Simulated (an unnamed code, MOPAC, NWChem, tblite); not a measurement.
**C16H21B (SMILES C=C(C)[C@]12C[C@](B3/C=C\C=C/[C@H](C)/C=C\3)(C1)C2): the dipole moment, rung by rung**

C16H21B has 38 atoms, charge 0, and is taken as a singlet. SMILES: `C=C(C)[C@]12C[C@](B3/C=C\C=C/[C@H](C)/C=C\3)(C1)C2`. Geometry: relaxed at GFN2-xTB. This is one conformer, not always the lowest.

```xyz
38

C    -4.7117    1.1102    1.1197
C    -4.1805    0.3898    0.1431
C    -4.9953   -0.2495   -0.9406
C    -2.7191    0.1622    0.0504
C    -1.6307    0.6261    1.0295
C    -0.8602   -0.1371   -0.0897
B     0.6989   -0.3443   -0.1302
C     1.2453   -1.4848    0.7539
C     2.4010   -2.1847    0.6946
C     3.5942   -1.9211   -0.0668
C     4.1709   -0.7332   -0.2787
C     3.6300    0.5694    0.2175
C     4.7297    1.5783    0.5266
C     2.7597    0.9888   -0.9300
C     1.4979    0.5743   -1.0794
C    -1.9912   -1.1959    0.0065
C    -1.7795    0.6109   -1.0878
H    -4.1024    1.5572    1.8865
H    -5.7731    1.2808    1.1897
H    -4.6729    0.1154   -1.9152
H    -4.8535   -1.3298   -0.9259
H    -6.0525   -0.0313   -0.8144
H    -1.4454    1.6967    1.0934
H    -1.6289    0.1708    2.0180
H     0.5152   -1.9128    1.4375
H     2.4638   -3.1100    1.2643
H     4.1123   -2.8074   -0.4166
H     5.0874   -0.6799   -0.8516
H     3.0109    0.3938    1.1012
H     5.3468    1.7580   -0.3519
H     5.3683    1.2090    1.3262
H     4.2944    2.5241    0.8418
H     3.2382    1.6267   -1.6647
H     0.9654    0.9651   -1.9411
H    -2.0367   -1.7973    0.9126
H    -2.1453   -1.8141   -0.8763
H    -1.6279    1.6838   -1.1921
H    -1.9237    0.1417   -2.0597
```

Each level gives the dipole moment (D). The values are calculated.

| level | kind | program | value (D) | CPU time |
| --- | --- | --- | --- | --- |
| MNDO | semi-empirical | MOPAC | 1.36 | — |
| PM6 | semi-empirical | MOPAC | 1.77 | — |
| PM7 | semi-empirical | MOPAC | 1.69 | — |
| GFN1-xTB | semi-empirical | tblite | 2.05 | — |
| HF/STO-3G | Hartree–Fock | unnamed code | 1.83 | 18 s |
| HF/3-21G | Hartree–Fock | unnamed code | 1.95 | 33 s |
| UHF/LANL2DZ | Hartree–Fock | NWChem | ? | — |
| HF/def2-SVP | Hartree–Fock | unnamed code | 2.01 | 2.5 min |
| B3LYP/ANO-RCC-MB (sfX2C) | global hybrid | unnamed code | 1.97 | 3.1 min |
| B97-1/STO-3G | global hybrid | NWChem | 1.99 | — |

(1) Estimate the missing values from the other rows.

Answers

(1) As computed at these levels: UHF/LANL2DZ: 2.09 D. The values span 1.36 to 2.09 D. Sets without polarisation functions give poor dipoles. Times are those of the runs behind each value, whatever else they computed, on shared processors of several kinds: orders of magnitude only.

Hardware used for the timed runs behind this: 1 to 8 threads of Intel Xeon 6975P-C (Granite Rapids) or Intel Xeon Platinum 8488C (Sapphire Rapids). The hosts were shared, and the unnamed code was a development build.
